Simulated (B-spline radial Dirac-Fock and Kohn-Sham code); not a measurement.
**Auger decay of the 3p1/2 hole in No⁶⁺**

System: No⁶⁺, configuration [Rn] 5f10.

Model: independent-particle radiative and Coulomb Auger rates from relativistic LDA hole-state orbitals, with Dirac-Fock energies. Program: a B-spline atomic structure program. Kinetic energies are configuration averages from the vacuum level; the two-hole energies are estimated from single-hole states.

```csv
transition,kinetic energy (eV),width (meV),share (%)
M2-M4N2,146.0,867,5.5
M2-M3N4,217.0,208,1.3
M2-M5N1,224.2,117,0.7
M2-M3N5,293.1,339,2.1
M2-M5N2,430.9,972,6.1
M2-M4N3,574.2,400,2.5
M2-M3N6,719.3,456,2.9
M2-M3N7,741.4,345,2.2
M2-M4N4,899.2,274,1.7
M2-M4N5,972.8,571,3.6
M2-M4N6,1403.0,2670,16.8
M2-M4N7,1421.5,4250,26.7
M2-M4O1,1577.9,219,1.4
M2-M4O2,1667.3,186,1.2
M2-M5N6,1685.8,172,1.1
M2-M4O5,1931.2,129,0.8
M2-M5O2,1952.6,154,1.0
M2-M4O6,2083.0,208,1.3
M2-M4O7,2085.8,346,2.2
M2-N2N3,3719.9,164,1.0
M2-N2N4,4049.4,170,1.1
M2-N2N5,4117.6,260,1.6
M2-N2N7,4565.0,171,1.1
M2-N6N7,5816.0,178,1.1
```

Coster-Kronig rates are the weakest part of this model and often come out 1.5 to 2.5 times too large. The listed channels hold 87 % of the non-radiative rate. Summed by principal shells, of 15.9 eV in all: MMN 74.9 %, MMO 11.5 %, MNN 9.0 %, MNO 3.0 %, MMP 1.1 %, MNP 0.3 %.

Values without a named source are computed, but for edge energies of neutral atoms, which are taken from tables.
